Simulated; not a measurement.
A made-up structure of C2H4BO (charge -1), singlet:

```csv
atom,x (Å),y (Å),z (Å)
B1,-0.6426,1.0891,-0.2001
C2,0.3294,0.1697,0.4069
C3,0.4599,-1.1763,-0.0227
O4,1.2276,-2.0542,0.3933
H5,-1.3722,0.7171,-1.0997
H6,-0.7664,2.2451,0.1570
H7,1.7915,-2.8405,0.4611
H8,-0.2422,-1.4443,-0.8510
```

It is relaxed with PBE-D4/def2-SVPD and then PBE0-D4/def2-TZVPD. Atoms count as bonded within 1.22 times the sum of their covalent radii (H–H: 0.88 Å). The end point is not checked to be a true minimum.

Problem. Does its bonding change? (Judge from chemistry; the calculation decides.)

Solution. By the calculation: No: no bond forms or breaks.

Where it ends: The first stage lowers the energy by 2.88 eV in 15 steps. It ends as C₂H₄BO ([BH2][C][CH][OH]), total charge -1:
```xyz
8
angstrom
B -0.5988 1.2007 -0.4091
C -0.1248 -0.1224 -0.1616
C 0.2693 -1.3417 0.0619
O 1.6294 -1.7244 0.2697
H -0.6982 1.6436 -1.5399
H -0.9246 1.9440 0.4997
H 1.6218 -2.6755 0.4061
H -0.3891 -2.2186 0.1181
```

Labels in which every atom is bracketed show which atoms are joined, not bond orders.

For scale, one of the runs: PBE0-D4/def2-TZVPD relaxation, 187 basis functions, launched by `dft run in.yaml --threads 2 --pin off --events-out ev --progress --plain --max-ram 4352MiB`. Hardware: 2 CPU threads of an Arm Neoverse V1, shared host. Wall time about 38 s.
